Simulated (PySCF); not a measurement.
SMILES COc1ccc([SiH3])s1 (C₅H₈OSSi) (GFN2-xTB optimised geometry):

```
16

C     -2.334    -2.316     0.004
O     -0.942    -2.524     0.000
C     -0.164    -1.427     0.000
C      1.200    -1.427     0.000
C      1.732    -0.122     0.000
C      0.803     0.875     0.000
Si     1.041     2.729    -0.001
S     -0.801     0.191     0.000
H     -2.652    -1.761    -0.885
H     -2.647    -1.763     0.896
H     -2.789    -3.305     0.004
H      1.784    -2.328     0.000
H      2.789     0.079     0.000
H      0.387     3.305     1.177
H      2.483     2.968     0.032
H      0.444     3.298    -1.212
```

Computed with PBE/def2-TZVP run with PySCF.

### Question
What are the frontier orbital energies and the dipole moment?

### Answer
HOMO-2 -7.80 eV, HOMO-1 -6.22 eV, HOMO -5.12 eV, LUMO -1.20 eV, LUMO+1 -0.68 eV; dipole moment 1.45 D.

On the same geometry PBE0/def2-TZVP run with PySCF 2.14.0 gives HOMO-2 -9.26 eV, HOMO-1 -7.31 eV, HOMO -6.15 eV, LUMO -0.38 eV, LUMO+1 0.28 eV; dipole moment 1.28 D.

Meta-Löwdin charges at PBE/def2-TZVP: C1 -0.15, O2 -0.27, C3 0.07, C4 -0.21, C5 -0.13, C6 -0.37, Si7 0.44, S8 0.23, H9 0.12, H10 0.12, H11 0.14, H12 0.14, H13 0.13, H14 -0.09, H15 -0.08, H16 -0.09.
